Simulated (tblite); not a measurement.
C₆H₉O₂ (doublet state).
Numbering: `[CH3:1][C@@H:2]1[CH2:3][CH:4][C:5](=[O:6])[O:7][CH2:8]1` (hydrogens: H9, H10, H11 on C1; H12 on C2; H13, H14 on C3; H15 on C4; H16, H17 on C8)
Bond orders are those of one Lewis drawing.

Computed with GFN2-xTB (tblite), gas phase: L-BFGS steps from a force-field or distance-geometry start until the largest atomic force falls under 0.01 eV/Å.

Step 22: E = -694.3757 eV
```
atom  x, y, z in Å  |  force x, y, z in eV/Å
C1     -2.0318   -0.5155    0.0072   -0.085  -0.026  -0.071
C2     -0.5361   -0.2998    0.2212   -0.021  -0.256   0.147
C3     -0.0812    1.1539    0.1466   -0.238   0.094  -0.108
C4      1.3331    1.2239    0.5501   -0.057   0.210  -0.288
C5      2.2439    0.1789    0.2070   -0.365  -0.314   0.055
O6      3.4225    0.1862    0.5167   -0.160  -0.109  -0.243
O7      1.7407   -0.8872   -0.4921    0.055  -0.139  -0.019
C8      0.3462   -1.0820   -0.7429    0.075   0.042   0.059
H9     -2.2906   -1.5551    0.2247    0.060   0.167  -0.074
H10    -2.5987    0.1190    0.6929    0.099  -0.080  -0.119
H11    -2.3531   -0.2937   -1.0114    0.146   0.039   0.075
H12    -0.3105   -0.6591    1.2263    0.073  -0.040   0.235
H13    -0.1847    1.5070   -0.8918   -0.013   0.024   0.021
H14    -0.7349    1.7761    0.7526    0.083   0.252   0.179
H15     1.7584    2.1111    0.9818   -0.028   0.073   0.125
H16     0.1618   -2.1596   -0.6152    0.163   0.160  -0.180
H17     0.1079   -0.7921   -1.7835    0.214  -0.097   0.206
```

Step 23: E = -694.3981 eV
```
atom  x, y, z in Å  |  force x, y, z in eV/Å
C1     -2.0284   -0.5121   -0.0105   -0.016  -0.026  -0.057
C2     -0.5364   -0.3098    0.2384   -0.095  -0.053   0.138
C3     -0.0890    1.1447    0.1645   -0.084   0.183   0.032
C4      1.3357    1.2236    0.5456   -0.076   0.106  -0.422
C5      2.2475    0.1758    0.1950   -0.231  -0.187   0.166
O6      3.4343    0.2013    0.4820   -0.336  -0.128  -0.277
O7      1.7419   -0.9056   -0.4745    0.034  -0.049   0.012
C8      0.3461   -1.0857   -0.7227    0.138  -0.025   0.078
H9     -2.2959   -1.5497    0.1899    0.016   0.075  -0.090
H10    -2.6093    0.1150    0.6681    0.089  -0.033  -0.105
H11    -2.3116   -0.2726   -1.0363    0.089   0.011   0.100
H12    -0.3232   -0.6655    1.2453    0.059  -0.076   0.265
H13    -0.2185    1.5138   -0.8647    0.011   0.003   0.004
H14    -0.7296    1.7614    0.7924    0.087   0.220   0.159
H15     1.7702    2.1273    0.9352   -0.051   0.025   0.124
H16     0.1548   -2.1579   -0.6023    0.154  -0.003  -0.159
H17     0.1042   -0.7918   -1.7552    0.212  -0.044   0.031
```

**Question.** Estimate the geometry and energy of step 24. (The exact step hangs on the optimiser's Hessian estimate; all steps are aligned on step 23, rigid shifts and turns removed.)

**Answer.** E = -694.4232 eV, largest force 0.687 eV/Å
```
atom  x, y, z in Å  |  force x, y, z in eV/Å
C1     -2.0193   -0.5094   -0.0222    0.101  -0.002  -0.001
C2     -0.5341   -0.3203    0.2583   -0.096   0.246   0.092
C3     -0.1011    1.1398    0.1726    0.100   0.177   0.223
C4      1.3315    1.2268    0.5312   -0.189  -0.315  -0.581
C5      2.2393    0.1662    0.1853   -0.208   0.052   0.187
O6      3.4285    0.2033    0.4528   -0.143  -0.086  -0.168
O7      1.7426   -0.9260   -0.4602   -0.069   0.009   0.044
C8      0.3484   -1.0864   -0.7039    0.143  -0.102   0.087
H9     -2.2916   -1.5409    0.1652   -0.082  -0.148  -0.105
H10    -2.6096    0.1107    0.6478    0.016   0.066  -0.036
H11    -2.2627   -0.2523   -1.0510   -0.002  -0.011   0.035
H12    -0.3239   -0.6667    1.2680    0.025  -0.100   0.260
H13    -0.2509    1.5159   -0.8478   -0.011  -0.014  -0.080
H14    -0.7224    1.7583    0.8185    0.042   0.177   0.144
H15     1.7621    2.1288    0.9049    0.102   0.249   0.214
H16     0.1504   -2.1518   -0.6046    0.102  -0.256  -0.091
H17     0.1056   -0.7838   -1.7249    0.168   0.056  -0.223
```

The energy changes by -0.0251 eV. The first-order estimate −F·Δx gives -0.0409 eV and the mean of the old and new forces, exact on a quadratic surface, -0.0252 eV. The step makes an angle of 68° with the force vector and moves no atom by more than 0.055 Å.

The cost below is that of the whole relaxation. On Arm Neoverse V1, one thread, shared host, this took 0.4 s of wall time.
